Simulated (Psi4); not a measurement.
Cl₄Si (SMILES Cl[Si](Cl)(Cl)Cl), singlet, geometry from GFN2-xTB. Base run: B3LYP/6-311++G** (Psi4 1.11).

The Psi4 input:
```
memory 2 GB

molecule mol {
0 1
  Si   -0.000000    0.000000    0.000000
  Cl    1.154087    1.151220    1.183261
  Cl   -1.188553   -1.157440    1.142368
  Cl    1.171487   -1.168380   -1.148842
  Cl   -1.137021    1.174600   -1.176787
}

set basis 6-311++g**
set reference rks

energy('b3lyp')
print_variables()
```

Each row names what was changed in the base input (with any setting that the change needs).

| change | ΔE vs base (mEh) | basis functions | orbitals kept | SCF cycles |
|---|---|---|---|---|
| base | 0.000 | 150 | 150 | 7 |
| s_tolerance = 1e-2 (with s_orthogonalization canonical) | [?] | 150 | [?] | 7 |
| s_orthogonalization = partialcholesky | 0.000 | 150 | 150 | 7 |
| s_tolerance = 1e-3 (with s_orthogonalization canonical) | 0.207 | 150 | 149 | 7 |
| s_tolerance = 1e-4 (with s_orthogonalization canonical) | 0.000 | 150 | 150 | 7 |
| s_tolerance = 1e-6 (with s_orthogonalization canonical) | 0.000 | 150 | 150 | 7 |
| s_tolerance = 1e-5 (with s_orthogonalization canonical) | 0.000 | 150 | 150 | 7 |
| s_orthogonalization = symmetric | 0.000 | 150 | 150 | 7 |
| puream = off | [?] | [?] | [?] | 7 |

Problem. Fill in the missing entries.

Solution. 
- s_tolerance = 1e-2 (with s_orthogonalization canonical), ΔE vs base (mEh): 4.300
- s_tolerance = 1e-2 (with s_orthogonalization canonical), orbitals kept: 142
- puream = off, ΔE vs base (mEh): -3.180
- puream = off, basis functions: 155
- puream = off, orbitals kept: 155
